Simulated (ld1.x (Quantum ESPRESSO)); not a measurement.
vanadium (V): excitation energies, all-electron against PAW

ld1.x (Quantum ESPRESSO) 7.5 input, shortened:

```
&input
   title='V', zed=23., rel=1, dft='PZ', iswitch=3,
   config='[Ar] 3d3 4s1.75 4p0.25'
 /
 &inputp
   pseudotype=3, lpaw=.true., tm=.true., lloc=-1, rcloc=1.75,
   nlcc=.false.,
   which_augfun='PSQ', rmatch_augfun=1.30
 /
6
3S  1  0   2.00   0.00  1.25  1.45  0.0
4S  2  0   1.75   0.00  1.25  1.45  0.0
3P  2  1   6.00   0.00  1.70  1.85  0.0
4P  3  1   0.25   0.00  1.70  1.85  0.0
3D  3  2   3.00   0.00  1.45  1.60  0.0
3D  3  2   0.00   0.60  1.45  1.60  0.0
 &test
   configts(1)='3s2 3p6 3d3 4s1.75 4p0.25'
 /
```

Energies are relative to the spin-unpolarised reference configuration 3s2 3p6 3d3 4s1.75 4p0.25; without spin polarisation the order of configurations can differ from experiment. Spin-polarised rows fill each open shell by Hund’s rule, majority spin first.

Its overlap operator is not positive definite in a basis up to 400 Ry (lowest eigenvalue s -0.72), so the file is unfit for use: the generalised eigenproblem breaks down once the basis is large enough, and its test numbers describe a broken file.

```csv
valence configuration,charge,ΔE all-electron (eV),error AE − PS (meV)
3s2 3p6 3d3 4s2 4p0,0,-0.835,0.0
3s2 3p6 3d3 4s1 4p0,+1,7.106,-0.1
3s2 3p6 3d3 4s0 4p0,+2,21.651,-1.0
3s2 3p6 3d3 4s1.5 4p0,+0.5,2.345,0.0
3s2 3p6 3d4 4s1 4p0,0,-0.294,+1.3
3s2 3p6 3d3 4s1 4p1,0,2.573,+0.9
3s2 3p6 3d3.5 4s1.5 4p0,0,-0.808,+0.3
3s2 3p6 3d3 4s1.75 4p0.25 (spin-polarised),0,-1.789,+1.6
3s2 3p6 3d3 4s2 4p0 (spin-polarised),0,-2.464,+0.8
```

Levels in the configuration 3s2 3p6 3d3 4s1.5 4p0:

```csv
level,all-electron (eV),pseudo (eV)
3s,-73.485,-73.483
3p,-47.616,-47.615
3d,-8.981,-8.980
4s,-7.908,-7.907
```

The ghost test of this file was not conclusive.

The run behind this took 1.9 s on one thread (processor not recorded).
